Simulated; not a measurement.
Spin states of arsine, started from a rough parent molecule geometry. Each multiplicity (1, 3) was relaxed separately from this start (or a copy with other small noise):

```xyz
4

As    -0.0105     0.0044     0.6445
H     -0.7190    -0.9599    -0.2125
H     -0.4890     1.1377    -0.2063
H      1.2186    -0.1822    -0.2257
```

Charge 0. Energies are electronic, without zero-point terms. Runs at multiplicity 5 are not shown (unconverged, doubtful or too high), so this orders the listed states alone. The multiplicity alone is fixed; the spatial state is the one that the search reached.

Results with PBE0/def2-TZVP (unrestricted):

```csv
state,ΔE (kcal/mol),<S²>,point group,bonding,Hessian
singlet,0.0,0.00,C3v,same bonds,minimum
triplet,76.6,2.00,Cs,separated AsH2 + H (closest contact H···H 3.6 Å),shallow minimum of a very loose contact (lowest mode 38 cm⁻¹)
```

- singlet: Distances (Å): As1–H2 1.522, As1–H3 1.522, As1–H4 1.522; angles (°): H2–As1–H3 92.0, H2–As1–H4 92.0, H3–As1–H4 92.0.
- triplet: Bonds (Å): As1–H2 1.527, As1–H4 1.526; angles (°): H2–As1–H4 90.7; closest contact between the pieces: H3···H4 3.64.

triplet: Which piece holds the spin is not read from the run.
triplet: Distances between the pieces and their soft modes are only loosely converged.
